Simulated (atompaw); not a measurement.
Logarithmic derivatives: Os (Z = 76), PAW (atompaw)

Os, PAW, made with atompaw 4.2.0.5 (PBE, scalar-relativistic). Core [Kr] 4d10 4f14, reference 5s2 5p6 5d5 6s0 6p0 (charge +3). Waves: 5s (bound): rc 1.45 bohr; 6s (bound, empty): rc 2.55 bohr; 5p (bound): rc 1.85 bohr; 6p (bound, empty): rc 2.55 bohr; 5d (bound): rc 2.55 bohr; 5d channel at 0.95 Ry: rc 2.55 bohr. Local part: vpsmatchnc scheme with l = 3 at -0.5 Ry, radius 1.80 bohr. Core correction: smooth core density matched at 2.40 bohr. Augmentation charge: sinc compensation charge, radius 2.00 bohr; PAW radius 2.55 bohr; waves and projectors: custom polynom2 7 10 vanderbiltortho.

The phase is arctan(r·u′/u) with u = r·R(r), unwrapped; energies in Ry, scanned from -11 to 5 Ry. A pole is an energy at which the radial function vanishes at the test radius. The pseudo phase is shifted by a multiple of π to meet the all-electron one at the reference energy, and phase errors are pseudo minus all-electron; the curves can meet again beyond the range given. Levels narrower than the energy grid can be missing from the lists of poles.

**Question.** For each channel, where are the poles, and over which energies does the pseudopotential scatter like the atom?

**Answer.**

```
channel  radius (bohr)  reference energy (Ry)  poles, all-electron       poles, pseudo  unbroken range about the reference energy with phases within 0.05 rad  phase error 1 Ry above the reference energy (rad)
      s           2.55                  -2.24         -8.98, -0.09  -8.98, -1.60, 0.27                                                             below -1.8                                             -3.066
      p           2.55                  -1.62          -5.91, 1.70   -5.91, 0.21, 4.32                                                             below -0.9                                             -0.065
      d           2.55                  -2.57          -2.16, 4.69         -2.16, 3.46                                                              below 3.2                                             +0.002
```

Note: ghost state, extra bound levels that the all-electron valence spectrum of the same l lacks: s at -21.2 eV. A true bound ghost makes a file unfit for plane-wave use.

Phases in the s channel:

```
E (Ry)  all-electron  pseudo
-11.00         1.431   1.430
-10.76         1.428   1.428
-10.52         1.426   1.425
-10.28         1.423   1.422
-10.04         1.419   1.419
 -9.80         1.416   1.415
 -9.56         1.411   1.410
 -9.32         1.403   1.402
 -9.08         1.364   1.363
 -8.84        -1.707  -1.708
 -8.60        -1.726  -1.727
 -8.36        -1.734  -1.735
 -8.12        -1.740  -1.741
 -7.88        -1.745  -1.746
 -7.64        -1.750  -1.752
 -7.40        -1.756  -1.758
 -7.16        -1.762  -1.764
 -6.92        -1.768  -1.770
 -6.68        -1.775  -1.777
 -6.44        -1.782  -1.785
 -6.20        -1.790  -1.793
 -5.96        -1.800  -1.803
 -5.72        -1.810  -1.813
 -5.48        -1.822  -1.826
 -5.24        -1.835  -1.840
 -5.00        -1.851  -1.857
 -4.76        -1.870  -1.876
 -4.52        -1.893  -1.900
 -4.28        -1.922  -1.930
 -4.04        -1.958  -1.968
 -3.80        -2.006  -2.017
 -3.56        -2.072  -2.086
 -3.32        -2.169  -2.186
 -3.08        -2.321  -2.342
 -2.84        -2.579  -2.602
 -2.60        -3.015  -3.032
 -2.36        -3.568  -3.571
 -2.12        -3.994  -3.996
 -1.88        -4.245  -4.268
 -1.64        -4.394  -4.546
 -1.40        -4.490  -7.496
 -1.16        -4.556  -7.633
 -0.92        -4.606  -7.699
 -0.68        -4.644  -7.745
 -0.44        -4.675  -7.780
 -0.20        -4.702  -7.809
  0.04        -4.724  -7.833
  0.28        -4.745  -7.855
  0.52        -4.765  -7.874
  0.76        -4.783  -7.892
  1.00        -4.801  -7.909
  1.24        -4.819  -7.925
  1.48        -4.838  -7.942
  1.72        -4.859  -7.959
  1.96        -4.881  -7.977
  2.20        -4.906  -7.997
  2.44        -4.935  -8.019
  2.68        -4.970  -8.044
  2.92        -5.013  -8.074
  3.16        -5.070  -8.111
  3.40        -5.147  -8.159
  3.64        -5.259  -8.224
  3.88        -5.434  -8.317
  4.12        -5.720  -8.464
  4.36        -6.165  -8.715
  4.60        -6.668  -9.151
  4.84        -7.041  -9.728
```

Run time: the atompaw run behind this took 21 s (wall time) on one thread (processor not recorded).
